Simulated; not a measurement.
Reaction (redistribution): `C=C[SiH](C)S` + `OBF` → `C=C[SiH](C)O` + `FBS`

Calculated with an electronic-structure code (gas phase, PBE0-D4/def2-TZVP geometries, no zero-point term in ΔE). CCSD(T)/CBS is the MP2 limit (def2-TZVPP, def2-QZVPP) plus CCSD(T) − MP2 in def2-TZVPP, frozen cores. This one scheme is used for every species. DFT in def2-TZVPP. HSE06 is defined as in plane-wave codes. Each species was taken in one conformer, which may not be the lowest.

```csv
level,ΔE (kJ/mol)
HSE06-D4,46.8
CCSD/CBS(def2),42.3
```

Problem. What does CCSD(T)/CBS give? (An estimate is asked.)

Solution. The program gave: +42.6 kJ/mol. The listed levels differ from it by 4.2, -0.3 kJ/mol.

Largest T1 diagnostic among the species: 0.014.

Leaving LDA and LC-ωPBE aside and taking each functional with its dispersion term where it has one, the values, not all of them listed here, spread over 6.7 kJ/mol, from B97M-V to HSE06-D4. The D4 term adds +3.2 kJ/mol with B3LYP and +2.0 kJ/mol with PBE0; it sums over pairs of atoms, weighted by their polarisabilities, and B3LYP, whose exchange is more repulsive, gets the larger term. At CCSD(T), def2-SVP lies +14.1 kJ/mol from the extrapolated value and def2-TZVPP −1.0 kJ/mol.

B3LYP here is the variant with VWN-RPA as its local correlation; programs differ in this.

CCSD(T)/CBS has its own doubt, a few kJ/mol and more with outer-core shells, so smaller differences from it don't rank the levels.

Wall times of runs on species here (5 to 13 atoms): PBE0-D4/def2-TZVPP single point (4 runs), 0.65 to 7 s each; CCSD(T)/def2-TZVPP single point (4 runs), 4.3 s to 6.8 min each. They ran on 2 to 4 threads of Arm Neoverse N1 (where recorded). Some hosts were shared with other jobs. The program was a development build.
